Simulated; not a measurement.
Molecular dynamics of BClF2H2S

Input file:

```yaml
crystal:
  periodic: [false, false, false]
  atoms:
    - { symbol: B, position_ang: [-0.011544, -0.299262, -0.052014] }
    - { symbol: F, position_ang: [-0.235786, -0.033951, 1.469225] }
    - { symbol: F, position_ang: [1.170304, 0.192016, -0.371169] }
    - { symbol: Cl, position_ang: [-1.444473, 0.228845, -0.982021] }
    - { symbol: S, position_ang: [0.104681, -2.272819, 0.340066] }
    - { symbol: H, position_ang: [-1.179242, -2.585712, 0.147832] }
    - { symbol: H, position_ang: [-0.13594, -1.171617, 1.539582] }
basis:
  gaussian: { orbitals: def2-SVP }
hamiltonian:
  xc: hf
md:
  timestep: 0.5
  n_steps: 200
  ensemble: nve
  temperature: 100.0
  initial_velocities: maxwell_boltzmann
  seed: 2739
```

Launched with:

```bash
$ dft run input.yaml --threads 1 --pin off --max-ram 2048MiB --backend cpu --events-out ev --progress --plain --runs-dir out
```

It starts at the highest image of a converged band. Of that band: Neighbouring images differ by up to 1.4 eV, so the band resolves the path poorly. A vibrational analysis at the climbing image gives one clearly imaginary mode, 1607i cm⁻¹: a first-order saddle point.

Output, in part (one step line in 4, the closing report, with atoms numbered from 0):

```
md step     0: t =     0.00 fs  T =   100.0 K  F+E_penalty+E_count = -29426.28697766 eV  E_kin = 0.064630 eV  conserved = -29426.22234766 eV  (35 SCF iters)
md step     4: t =     2.00 fs  T =    93.0 K  F+E_penalty+E_count = -29426.28241979 eV  E_kin = 0.060109 eV  conserved = -29426.22231095 eV  (38 SCF iters)
md step     8: t =     4.00 fs  T =    82.5 K  F+E_penalty+E_count = -29426.27561571 eV  E_kin = 0.053320 eV  conserved = -29426.22229594 eV  (38 SCF iters)
md step    12: t =     6.00 fs  T =    74.2 K  F+E_penalty+E_count = -29426.27026268 eV  E_kin = 0.047953 eV  conserved = -29426.22231016 eV  (38 SCF iters)
md step    16: t =     8.00 fs  T =    66.7 K  F+E_penalty+E_count = -29426.26537308 eV  E_kin = 0.043118 eV  conserved = -29426.22225476 eV  (38 SCF iters)
md step    20: t =    10.00 fs  T =    79.5 K  F+E_penalty+E_count = -29426.27353429 eV  E_kin = 0.051360 eV  conserved = -29426.22217418 eV  (37 SCF iters)
md step    24: t =    12.00 fs  T =   150.3 K  F+E_penalty+E_count = -29426.31904738 eV  E_kin = 0.097144 eV  conserved = -29426.22190344 eV  (38 SCF iters)
md step    28: t =    14.00 fs  T =   391.9 K  F+E_penalty+E_count = -29426.47483456 eV  E_kin = 0.253316 eV  conserved = -29426.22151867 eV  (37 SCF iters)
md step    32: t =    16.00 fs  T =   909.9 K  F+E_penalty+E_count = -29426.81138984 eV  E_kin = 0.588046 eV  conserved = -29426.22334406 eV  (37 SCF iters)
md step    36: t =    18.00 fs  T =  1313.3 K  F+E_penalty+E_count = -29427.07093748 eV  E_kin = 0.848781 eV  conserved = -29426.22215605 eV  (37 SCF iters)
md step    40: t =    20.00 fs  T =  1999.5 K  F+E_penalty+E_count = -29427.51669202 eV  E_kin = 1.292290 eV  conserved = -29426.22440239 eV  (37 SCF iters)
md step    44: t =    22.00 fs  T =  2387.0 K  F+E_penalty+E_count = -29427.76830951 eV  E_kin = 1.542739 eV  conserved = -29426.22557072 eV  (37 SCF iters)
md step    48: t =    24.00 fs  T =  2020.8 K  F+E_penalty+E_count = -29427.52893033 eV  E_kin = 1.306069 eV  conserved = -29426.22286113 eV  (37 SCF iters)
md step    52: t =    26.00 fs  T =  1821.7 K  F+E_penalty+E_count = -29427.39943036 eV  E_kin = 1.177391 eV  conserved = -29426.22203920 eV  (38 SCF iters)
md step    56: t =    28.00 fs  T =  2110.7 K  F+E_penalty+E_count = -29427.58785603 eV  E_kin = 1.364116 eV  conserved = -29426.22374052 eV  (39 SCF iters)
md step    60: t =    30.00 fs  T =  2281.1 K  F+E_penalty+E_count = -29427.69865949 eV  E_kin = 1.474284 eV  conserved = -29426.22437597 eV  (38 SCF iters)
md step    64: t =    32.00 fs  T =  2375.7 K  F+E_penalty+E_count = -29427.75722053 eV  E_kin = 1.535409 eV  conserved = -29426.22181144 eV  (38 SCF iters)
md step    68: t =    34.00 fs  T =  2713.6 K  F+E_penalty+E_count = -29427.97979909 eV  E_kin = 1.753792 eV  conserved = -29426.22600663 eV  (38 SCF iters)
md step    72: t =    36.00 fs  T =  2276.5 K  F+E_penalty+E_count = -29427.69356238 eV  E_kin = 1.471274 eV  conserved = -29426.22228792 eV  (39 SCF iters)
md step    76: t =    38.00 fs  T =  2066.4 K  F+E_penalty+E_count = -29427.55690356 eV  E_kin = 1.335521 eV  conserved = -29426.22138298 eV  (39 SCF iters)
md step    80: t =    40.00 fs  T =  2425.4 K  F+E_penalty+E_count = -29427.79166647 eV  E_kin = 1.567554 eV  conserved = -29426.22411232 eV  (39 SCF iters)
md step    84: t =    42.00 fs  T =  2470.0 K  F+E_penalty+E_count = -29427.82072483 eV  E_kin = 1.596386 eV  conserved = -29426.22433899 eV  (38 SCF iters)
md step    88: t =    44.00 fs  T =  2443.3 K  F+E_penalty+E_count = -29427.80086892 eV  E_kin = 1.579105 eV  conserved = -29426.22176350 eV  (38 SCF iters)
md step    92: t =    46.00 fs  T =  2775.9 K  F+E_penalty+E_count = -29428.01998624 eV  E_kin = 1.794082 eV  conserved = -29426.22590416 eV  (38 SCF iters)
md step    96: t =    48.00 fs  T =  2374.8 K  F+E_penalty+E_count = -29427.75731025 eV  E_kin = 1.534857 eV  conserved = -29426.22245352 eV  (40 SCF iters)
md step   100: t =    50.00 fs  T =  2181.0 K  F+E_penalty+E_count = -29427.63102531 eV  E_kin = 1.409568 eV  conserved = -29426.22145770 eV  (38 SCF iters)
md step   104: t =    52.00 fs  T =  2572.4 K  F+E_penalty+E_count = -29427.88644993 eV  E_kin = 1.662529 eV  conserved = -29426.22392132 eV  (39 SCF iters)
md step   108: t =    54.00 fs  T =  2739.6 K  F+E_penalty+E_count = -29427.99510775 eV  E_kin = 1.770607 eV  conserved = -29426.22450070 eV  (39 SCF iters)
md step   112: t =    56.00 fs  T =  2810.5 K  F+E_penalty+E_count = -29428.03895362 eV  E_kin = 1.816413 eV  conserved = -29426.22254018 eV  (38 SCF iters)
md step   116: t =    58.00 fs  T =  3055.0 K  F+E_penalty+E_count = -29428.20031737 eV  E_kin = 1.974424 eV  conserved = -29426.22589310 eV  (37 SCF iters)
md step   120: t =    60.00 fs  T =  2605.3 K  F+E_penalty+E_count = -29427.90560421 eV  E_kin = 1.683807 eV  conserved = -29426.22179753 eV  (38 SCF iters)
md step   124: t =    62.00 fs  T =  2586.5 K  F+E_penalty+E_count = -29427.89340399 eV  E_kin = 1.671657 eV  conserved = -29426.22174747 eV  (38 SCF iters)
md step   128: t =    64.00 fs  T =  3068.9 K  F+E_penalty+E_count = -29428.20826461 eV  E_kin = 1.983428 eV  conserved = -29426.22483711 eV  (38 SCF iters)
md step   132: t =    66.00 fs  T =  3034.5 K  F+E_penalty+E_count = -29428.18552162 eV  E_kin = 1.961218 eV  conserved = -29426.22430340 eV  (37 SCF iters)
md step   136: t =    68.00 fs  T =  2905.8 K  F+E_penalty+E_count = -29428.09997799 eV  E_kin = 1.878027 eV  conserved = -29426.22195087 eV  (38 SCF iters)
md step   140: t =    70.00 fs  T =  3122.2 K  F+E_penalty+E_count = -29428.24345043 eV  E_kin = 2.017879 eV  conserved = -29426.22557163 eV  (37 SCF iters)
md step   144: t =    72.00 fs  T =  2718.1 K  F+E_penalty+E_count = -29427.97869253 eV  E_kin = 1.756705 eV  conserved = -29426.22198798 eV  (39 SCF iters)
md step   148: t =    74.00 fs  T =  2672.6 K  F+E_penalty+E_count = -29427.94887450 eV  E_kin = 1.727311 eV  conserved = -29426.22156395 eV  (38 SCF iters)
md step   152: t =    76.00 fs  T =  3144.0 K  F+E_penalty+E_count = -29428.25672529 eV  E_kin = 2.031990 eV  conserved = -29426.22473545 eV  (39 SCF iters)
md step   156: t =    78.00 fs  T =  3094.3 K  F+E_penalty+E_count = -29428.22479466 eV  E_kin = 1.999823 eV  conserved = -29426.22497195 eV  (37 SCF iters)
md step   160: t =    80.00 fs  T =  2753.8 K  F+E_penalty+E_count = -29428.00124465 eV  E_kin = 1.779787 eV  conserved = -29426.22145739 eV  (38 SCF iters)
md step   164: t =    82.00 fs  T =  2876.7 K  F+E_penalty+E_count = -29428.08407196 eV  E_kin = 1.859229 eV  conserved = -29426.22484312 eV  (60 SCF iters)
md step   168: t =    84.00 fs  T =  2649.8 K  F+E_penalty+E_count = -29427.93466888 eV  E_kin = 1.712569 eV  conserved = -29426.22209951 eV  (39 SCF iters)
md step   172: t =    86.00 fs  T =  2762.6 K  F+E_penalty+E_count = -29428.00767940 eV  E_kin = 1.785482 eV  conserved = -29426.22219772 eV  (38 SCF iters)
md step   176: t =    88.00 fs  T =  3191.2 K  F+E_penalty+E_count = -29428.28719773 eV  E_kin = 2.062474 eV  conserved = -29426.22472372 eV  (38 SCF iters)
md step   180: t =    90.00 fs  T =  3060.2 K  F+E_penalty+E_count = -29428.20257856 eV  E_kin = 1.977779 eV  conserved = -29426.22479908 eV  (37 SCF iters)
md step   184: t =    92.00 fs  T =  2697.3 K  F+E_penalty+E_count = -29427.96432664 eV  E_kin = 1.743278 eV  conserved = -29426.22104906 eV  (38 SCF iters)
md step   188: t =    94.00 fs  T =  2856.3 K  F+E_penalty+E_count = -29428.07132174 eV  E_kin = 1.846058 eV  conserved = -29426.22526377 eV  (38 SCF iters)
md step   192: t =    96.00 fs  T =  2525.3 K  F+E_penalty+E_count = -29427.85402242 eV  E_kin = 1.632116 eV  conserved = -29426.22190675 eV  (39 SCF iters)
md step   196: t =    98.00 fs  T =  2551.3 K  F+E_penalty+E_count = -29427.87048930 eV  E_kin = 1.648908 eV  conserved = -29426.22158132 eV  (38 SCF iters)
md step   200: t =   100.00 fs  T =  3070.2 K  F+E_penalty+E_count = -29428.20883179 eV  E_kin = 1.984240 eV  conserved = -29426.22459177 eV  (37 SCF iters)
Total energy: -29428.20883179 eV, -1081.4667274120 hartree
Atom 0 at    -0.079341     0.851130     0.085416 Å, force     1.344605    -1.751421     0.696214 eV/Å
Atom 1 at    -0.281892     1.360555     1.265805 Å, force    -0.238301     0.401619    -0.585318 eV/Å
Atom 2 at     1.196877     0.496302    -0.160917 Å, force    -2.106668     0.737276    -0.366806 eV/Å
Atom 3 at    -1.455402     0.291064    -0.898182 Å, force     0.974121     0.609426     0.266706 eV/Å
Atom 4 at     0.115309    -3.674180     0.265904 Å, force     0.758478     2.019544    -0.530094 eV/Å
Atom 5 at    -0.903571    -3.296880    -0.506117 Å, force    -0.225339    -0.284846     0.004974 eV/Å
Atom 6 at     0.729948    -2.432758     0.001208 Å, force    -0.506895    -1.731598     0.514324 eV/Å
Dipole moment:    -0.147149     0.324709    -0.233467 e Å
```

The run went to its last step. The conserved energy stayed within 0.61 meV per atom of its start (net change -0.32 meV per atom), so the integration is sound. The kinetic energy rose, since the run started high on the potential surface and went downhill. It ends in pieces (BClF2 + H2S), so much of that is their flight and rotation, not heat. A run of 0.1 ps of so small a system gives no equilibrium averages. The orbitals stay closed-shell, which can raise the energy where a bond breaks towards radicals; this wasn't checked here.

Between its relaxed ends the band would form B1–S5, F2–H7 and break B1–F2, S5–H7. These pairs go: B1–S5 2.02 → 4.53 Å, F2–H7 1.14 → 4.12 Å, B1–F2 1.56 → 1.30 Å, S5–H7 1.65 → 1.41 Å. In the last frame they stand as before the step (other bonds may differ from the relaxed reactants and products). It ends as BClF2 + H2S. Pairs count as bonded within 1.25 times the sum of covalent radii (0.12 Å more for H–H).

Last frame:

```xyz
7
Properties=species:S:1:pos:R:3
B -0.079 0.851 0.085
F -0.282 1.361 1.266
F 1.197 0.496 -0.161
Cl -1.455 0.291 -0.898
S 0.115 -3.674 0.266
H -0.904 -3.297 -0.506
H 0.730 -2.433 0.001
```

Time of the run: 5.2 min on 1 thread of Arm Neoverse V1, with other jobs on the host, peak memory 0.16 GiB.
